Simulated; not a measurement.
The multiplicity was assumed; other spin states weren't computed.

Species: Al2N2 cluster started as a rhombus (charge 0, multiplicity 1), formula Al2N2.

### Question
How many basis functions does frozen-core CCSD(T)/def2-TZVPP // PBE0-D3(BJ)/def2-SVP use, how many core orbitals are frozen, and how many electrons are correlated?

### Answer
146 basis functions and 12 frozen orbitals, which leaves 16 correlated electrons. Core time is of the order of seconds.
